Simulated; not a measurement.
A geometry optimisation was started from the structure below. PtH2, multiplicity 1.

```xyz
3

Pt    -0.0456     0.0048    -0.2756
H      1.6417     0.0414     0.1425
H     -1.5960    -0.0463     0.1331
```
Charge 0, spin multiplicity 1.

Calculation: B3LYP (VWN5)/def2-TZVP with def2 ECPs, restricted.

After 8 energy evaluations the energy has fallen by 52.6 kcal/mol and the intended bonds are there, in a shape that is bent, 86°. The end point (C2v): minimum.

Final geometry:
```xyz
3

Pt    -0.0100     0.0160    -0.7401
H      1.0414     0.0204     0.3566
H     -1.0313    -0.0365     0.3835
```

No other multiplicity that converged ends lower. Spin–orbit coupling is left out, which matters for heavy atoms. Bonds are judged by distance (1.2 times the sum of covalent radii, 1.32 for bridging hydrogen, 1.5 where pieces are held stiffly; atoms across a flat four-ring of two O, N, S or halogen bridges, and doubly bridged s-block atoms, are not joined).
